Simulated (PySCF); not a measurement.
A species of formula C7H13OP has this rotational fingerprint, computed with PBE0/pcSseg-1 in PySCF (dipole) on a GFN2-xTB geometry, gas phase:

- Rotational constants: A = 2163, B = 1054, C = 882.8 MHz
- Dipole components: |μa| = 0.09 D, |μb| = 0.02 D, |μc| = 3.59 D
- Inertial defect: -140.58 u·Å²
- κ: -0.73

Problem. Which structure is it? (One computed conformer of each.)
A. `[CH:1]#[C:2][CH2:3][P@@H:4](=[O:5])[C:6]([CH3:7])([CH3:8])[CH3:9]` with C2–C3–P4–O5 161°
B. `[CH3:1][CH2:2][C:3]1=[CH:4][P@@:5]1(=[O:6])[CH:7]([CH3:8])[CH3:9]` with C1–C2–C3–C4 128°, C4–P5–C7–C8 35°
C. `[CH2:1]=[P@:2]1([CH3:3])[CH2:4][CH:5]=[C:6]([O:7][CH3:8])[CH2:9]1` with C5–C6–O7–C8 0°, C1–P2–C4–C5 -164°, P2–C4–C5–C6 19°, C5–C6–C9–P2 -19°, C1–P2–C9–C6 146°
D. `[CH2:1]=[CH:2][C@@H:3]1[CH2:4][CH2:5][C@H:6]([CH3:7])[P@H:8]1=[O:9]` with C1–C2–C3–C4 -138°, C2–C3–C4–C5 -160°, C3–C4–C5–C6 51°, C4–C5–C6–C7 84°, C5–C6–P8–O9 -112°
E. `[CH2:1]=[CH:2][P@@:3]([CH3:4])(=[O:5])[CH:6]1[CH2:7][CH2:8][CH2:9]1` with C1–C2–P3–C4 -127°, C2–P3–C6–C7 -173°, P3–C6–C7–C8 125°, C6–C7–C8–C9 -10°, C7–C8–C9–C6 10°, P3–C6–C9–C8 -125°

Solution. E. It is C=C[P@@](C)(=O)C1CCC1, an asymmetric top, point group C1. The candidates at the same level (rigid rotor, commonest isotopes):

```tsv
SMILES	A (MHz)	B (MHz)	C (MHz)	μa (D)	μb (D)	μc (D)	Δ (u·Å²)	point group	rotor
C#CC[P@@H](=O)C(C)(C)C	1882	1092	853.6	1.16	3.32	0.09	-139.35	C1	asymmetric top
C=C[C@@H]1CC[C@H](C)[P@H]1=O	2063	1093	864.1	0.99	3.80	1.26	-122.59	C1	asymmetric top
C=C[P@@](C)(=O)C1CCC1	2163	1054	882.8	0.09	0.02	3.59	-140.58	C1	asymmetric top
CCC1=C[P@@]1(=O)C(C)C	2279	918.4	789.2	0.43	4.15	0.36	-131.63	C1	asymmetric top
C=[P@]1(C)CC=C(OC)C1	3161	807.2	777.2	3.46	0.20	1.06	-135.68	C1	near-prolate asymmetric top
```

`CCC1=C[P@@]1(=O)C(C)C` has B 13 % too low; `C=C[C@@H]1CC[C@H](C)[P@H]1=O` has A 5 % too low; `C=[P@]1(C)CC=C(OC)C1` has A 46 % too high; `C#CC[P@@H](=O)C(C)(C)C` has A 13 % too low. No structure here is proved a minimum.

Cost: 5 timed runs behind this (PBE0/pcSseg-1 NMR shielding; inputs of 22 atoms) needed 52 s to 2.7 min of wall time each (median 92 s), on one thread (processor not recorded).
